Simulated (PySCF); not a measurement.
A GIAO shielding run with PySCF 2.14 (density fitting, non-relativistic, gas phase) on `CCO[C@@H]1CO[SiH2]C1`, C$_{5}$H$_{12}$O$_{2}$Si:

```
$ OMP_NUM_THREADS=1 python probes_run.py task.json out

{"job": {"kind": "nmr", "xc": "PBE0", "basis": "pcSseg-1"}, "charge": 0, "multiplicity": 1}
C     -3.108451    -0.537662     0.086146
C     -1.715833    -0.506220    -0.494365
O     -0.805713    -0.206003     0.529190
C      0.539006    -0.252444     0.157141
C      1.375367    -0.208930     1.441867
O      2.713970     0.092664     1.118955
Si     2.849256     0.956548    -0.319184
C      1.010515     0.906429    -0.737065
H     -3.175983    -1.292734     0.883258
H     -3.367390     0.439576     0.519628
H     -3.847678    -0.781004    -0.690962
H     -1.462744    -1.485222    -0.952335
H     -1.655160     0.247546    -1.304588
H      0.749949    -1.209122    -0.367937
H      0.939044     0.559647     2.107887
H      1.334378    -1.173271     1.971528
H      3.738907     0.236184    -1.277134
H      3.390993     2.330181    -0.101643
H      0.531069     1.837030    -0.386871
H      0.765620     0.769781    -1.799795
```

Hardware: 1 thread of an Arm Neoverse V1, shared host. The job also computes population analyses, field gradients, ring-centre shieldings.

Question: How large is the calculation?

Answer: 72 electrons, 203 basis functions and 1074 auxiliary functions.

Question: How long does it take, and how much memory does it need?

Answer: 40 s of wall time, with 14 SCF cycles and 4 response iterations; peak memory 0.94 GiB. Times on a shared host scatter by some tens of per cent.

Question: And these other runs on the same molecule and hardware: GIAO shielding at CAM-B3LYP/pcSseg-1?

Answer: CAM-B3LYP/pcSseg-1: 203 functions, 48 s.
